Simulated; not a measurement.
Consider the redistribution: `C[O][In]([OH])[SH]` + `CC(C)[O][GaH][Cl]` → `C[O][In]([SH])[O]C(C)C` + `[OH][GaH][Cl]`.

Calculated with an electronic-structure code (gas phase, PBE0-D4/def2-TZVP geometries, no zero-point term in ΔE). CBS: MP2 limit from def2 TZ/QZ plus the TZ coupled-cluster correction, frozen cores. Functionals use def2-TZVPP. def2 core potentials past Kr. For Ga, In outer-core shells are correlated without core-valence functions, which leaves a few kJ/mol of doubt a bond. Scalar relativity is left out up to krypton. Each species was taken in one conformer, which may not be the lowest.

`C[O][In]([OH])[SH]`:

Cartesian coordinates in Å:
```
C -0.297 1.487 1.126
O -0.883 0.630 0.175
In 0.130 -0.843 -0.653
O 1.946 -1.076 0.093
S -0.870 -2.158 -2.341
H 0.470 1.000 1.741
H 0.165 2.359 0.646
H -1.083 1.851 1.797
H 2.427 -1.811 -0.294
H -2.006 -1.440 -2.289
```

`CC(C)[O][GaH][Cl]`:

```xyz
14

C     1.159   -0.998   -0.066
C    -0.311   -0.743    0.208
C    -1.070   -0.338   -1.041
O    -0.483    0.206    1.247
Ga   -0.011    1.905    1.315
Cl    0.982    2.816   -0.361
H     1.636   -0.107   -0.482
H     1.282   -1.813   -0.784
H     1.675   -1.275    0.856
H    -0.755   -1.668    0.597
H    -2.119   -0.150   -0.804
H    -0.641    0.567   -1.479
H    -1.026   -1.130   -1.793
H    -0.318    2.727    2.585
```

`C[O][In]([SH])[O]C(C)C`:

Z-matrix (Å, degrees):
```
C
O 1 1.407
H 1 1.097 2 113.5
H 1 1.097 2 111.3 3 121.6
H 1 1.096 2 108.6 3 -119.9
In 2 1.972 1 121.6 3 -30.4
O 6 1.978 2 112.1 1 4.8
S 6 2.363 2 118.4 1 -176.2
C 7 1.410 6 122.7 2 178.2
H 8 1.345 6 92.2 2 0.9
C 9 1.518 7 111.5 6 63.2
C 9 1.518 7 111.6 6 -62.8
H 9 1.100 7 105.3 6 -179.8
H 11 1.092 9 110.4 7 53.6
H 11 1.093 9 111.5 7 174.2
H 11 1.097 9 110.7 7 -66.4
H 12 1.093 9 111.5 7 -174.2
H 12 1.097 9 110.7 7 66.4
H 12 1.092 9 110.4 7 -53.6
```

`[OH][GaH][Cl]`:

```xyz
5

O    -0.386    1.138    0.654
Ga   -0.198   -0.255   -0.425
Cl    1.458   -1.539    0.030
H     0.281    1.180    1.344
H    -1.155   -0.523   -1.603
```

```tsv
level	ΔE (kJ/mol)
B2PLYP	-3.9
PBE	-4.8
MP2/def2-TZVPP	-6.7
CCSD(T)/def2-TZVPP	-6.4
```

Q: What does CCSD(T)/CBS give? (Best estimate.)

A: The calculation gave: -7.1 kJ/mol. The listed levels differ from it by 3.2, 2.3, 0.4, 0.7 kJ/mol.

Largest T1 diagnostic among the species: 0.016.

In def2-TZVPP, CCSD(T) changes the Hartree–Fock value by −5.2 kJ/mol (the triples alone add −1.1 kJ/mol) and MP2 changes it by −5.6 kJ/mol.

CCSD(T)/CBS has its own doubt, a few kJ/mol and more with outer-core shells, so smaller differences from it don't rank the levels.

Wall-clock times of runs on species here (5 to 19 atoms): PBE0-D4/def2-TZVPP single point (4 runs), 1.8 to 8.5 s each on 2 threads, plus one NVIDIA H100 GPU for 2 of the runs; CCSD(T)/def2-TZVPP single point (4 runs), 15 to 40 s each on 2 threads, plus one NVIDIA H100 GPU for 3 of the runs; PBE0-D4/def2-TZVP vibrational analysis, 43 s on 2 threads; PBE0-D4/def2-TZVP relaxation (4 runs), 13 s to 2.2 min each on 2 threads, plus one NVIDIA H100 GPU for 3 of the runs. The processor was AMD EPYC 7R13 (where recorded). Some hosts and some GPUs were shared with other jobs. The program was a development build.
